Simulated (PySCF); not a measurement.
## C6H5S: g tensor and hyperfine couplings

Compound: C6H5S (doublet state).
Structure used (GFN2-xTB), in Å, numbered top down from 1:
```
atom  x, y, z in Å
C1     3.1236    0.0475    0.4137
C2     1.9107    0.0594    0.3781
C3     0.5457    0.0677    0.3411
C4    -0.2794    0.2118   -0.8994
C5    -1.7051    0.1666   -0.4653
C6    -1.8962    0.0169    0.8407
S7    -0.4253   -0.0958    1.7783
H8     4.1711    0.0465    0.4362
H9    -0.0524    1.1539   -1.4181
H10   -0.0587   -0.5917   -1.6160
H11   -2.5030    0.2516   -1.1830
H12   -2.8298   -0.0408    1.3677
```

As a line formula: `C#C[C]1CC=CS1` [radical].

Method: UKS B3LYP, pcH-1 on C H S, non-relativistic, mean-field spin-orbit, GIAO (PySCF). Geometry: GFN2-xTB; no solvent, vibrations or thermal averaging. A GFN2-xTB geometry isn't a minimum of the functional, and hyperfine couplings can be far from their values at a DFT geometry. No stability test was run, so a lower SCF solution isn't excluded.

```
g1, g2, g3                      : 2.00200, 2.00264, 2.00872
g_iso                           : 2.00445
Form of g                       : close to axial: the two nearest values differ by 10 % of g3 − g1
⟨S²⟩                            : 0.7637 (exact 0.7500)
HOMO–LUMO gap, α and β orbitals : 4.51, 4.22 eV
```

Hyperfine couplings atom by atom, in G; T1 to T3 are the principal values of the dipolar part (MHz turned into gauss with g_iso; 10 G = 1 mT):

```
atom  isotope  a_iso  of which spin–orbit     T1     T2    T3  Mulliken spin population
  C1      13C   12.2                  0.0  -12.1   -9.0  21.1                      0.42
  C2      13C  -19.3                  0.0   -6.0   -0.4   6.5                     -0.19
  C3      13C   23.0                  0.1  -20.0  -19.6  39.6                      0.60
  C4      13C  -10.4                  0.0   -0.5    0.1   0.3                     -0.07
  C5      13C    2.1                  0.0   -2.1   -1.3   3.4                      0.07
  C6      13C   -2.6                  0.0   -2.0    0.9   1.1                     -0.04
  S7      33S    1.2                 -0.1   -7.0   -5.1  12.1                      0.14
  H8       1H  -11.5                  0.0   -5.5   -0.4   5.9                     -0.02
  H9       1H   39.6                  0.0   -1.2   -0.8   2.0                      0.05
 H10       1H   39.7                  0.0   -1.2   -0.8   2.0                      0.05
 H11       1H   -2.1                  0.0   -1.1   -0.4   1.5                      0.00
 H12       1H    0.1                  0.0   -0.6   -0.2   0.8                      0.00
```

The Mulliken spin populations are largest on C3 (+0.60), C1 (+0.42), C2 (-0.19) and S7 (+0.14). The angles at C3 add up to 360.0°, so it is planar.

Under fast tumbling the dipolar parts average out, and these isotropic splittings remain: 2 × 1H (H9/H10, I = 1/2, 3 lines) with 3.97 mT, 1 × 1H (H8, I = 1/2, 2 lines) with 1.15 mT and 1 × 1H (H11, I = 1/2, 2 lines) with 0.21 mT.

Means are taken over nuclei equivalent by connectivity, which assumes that they swap fast.

The 13C coupling of C3 (64.5 MHz) shows only in satellite lines or after enrichment, since that isotope makes up about 1.07 % of natural carbon.

On an Arm Neoverse V1 with one thread, on a shared host, this took 53 s wall (grids of density and orbitals included) and 0.92 GiB of memory at its peak.
